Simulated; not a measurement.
Cn, configuration [Rn] 5f14 6d8 7s2 7p2 (a chosen configuration; the ground configuration is not known).

Method: Dirac Kohn-Sham, PBEsol, spin-unpolarised, spherical densities, finite nucleus; open shells fill j = l - 1/2 first; Fermi nuclear charge, rms radius 6.07 fm (estimated from 0.836 A^(1/3) + 0.57 fm); computed with a radial shooting solver on a logarithmic mesh with Libxc functionals.

Energy parts (hartree):
total: -47344.9076
kinetic: 67549.4703
electron-nucleus: -131083.9335
Hartree: 16881.6975
exchange-correlation: -692.1419

Orbitals (lengths in bohr, moments of r in powers of bohr; <r^-3> diverges for s and p1/2; r(90%) holds 90 % of the orbital's charge):
orbital  occ.  eigenvalue (hartree)  <r^-3>  r(90%)       <r>   <1/r>
1s1/2       2             -7029.494       -  0.0188  0.009829   185.8
2s1/2       2             -1427.977       -  0.0652   0.04029   49.79
2p1/2       2             -1392.800       -  0.0549   0.03122   50.55
2p3/2       4             -994.6302   74090  0.0728   0.04461   28.75
3s1/2       2             -382.3588       -   0.159    0.1068   17.43
3p1/2       2             -364.7424       -   0.151   0.09864   17.52
3p3/2       4             -268.5405   20140   0.184    0.1225   11.71
3d3/2       4             -240.4774    3650   0.163    0.1044   11.62
3d5/2       6             -224.0288    2428   0.171    0.1109   10.75
4s1/2       2             -109.0528       -   0.329    0.2293   7.408
4p1/2       2             -100.3597       -   0.327    0.2246   7.347
4p3/2       4             -72.97397    5901   0.387    0.2682   5.374
4d3/2       4             -59.34153    1047   0.383    0.2595   5.207
4d5/2       6             -54.91657   670.6   0.399    0.2711   4.899
4f5/2       6             -37.02004   182.5   0.381    0.2504   4.686
4f7/2       8             -35.71900   165.2   0.388    0.2558   4.571
5s1/2       2             -28.24055       -   0.639    0.4538   3.421
5p1/2       2             -24.34223       -   0.654    0.4609   3.323
5p3/2       4             -16.50237    1681   0.774    0.5467   2.557
5d3/2       4             -10.79906   269.1   0.833    0.5783   2.354
5d5/2       6              -9.68953   168.6   0.870    0.6041   2.226
5f5/2       6              -2.97741   33.78    1.06    0.7026   1.852
5f7/2       8              -2.74494   30.00    1.08    0.7195   1.803
6s1/2       2              -5.15995       -    1.31    0.9294   1.516
6p1/2       2              -3.75637       -    1.41    0.9912   1.406
6p3/2       4              -2.12756   325.9    1.74     1.223   1.077
6d3/2       4              -0.53763   32.72    2.40     1.600  0.8135
6d5/2       4              -0.40908   18.84    2.61     1.727  0.7505
7s1/2       2              -0.44638       -    3.41     2.339  0.5516
7p1/2       2              -0.17074       -    4.48     2.965  0.4327
7p3/2       0              -0.05544   17.54    6.87     4.387  0.2894

The highest occupied level is 7p1/2 at -4.646 eV. The density falls to 0.001 e/bohr^3 at r = 4.59 bohr. The electron density at the nucleus is 3.493e+07 e/bohr^3. Summed over all electrons, <r^2> = 86.41 bohr^2, which gives a Langevin (diamagnetic) susceptibility term of -68.4 x 10^-6 cm^3/mol.

The calculation behind this took 0.29 s of wall time on one thread of Arm Neoverse N1. The host was shared with other jobs, which can slow a run.
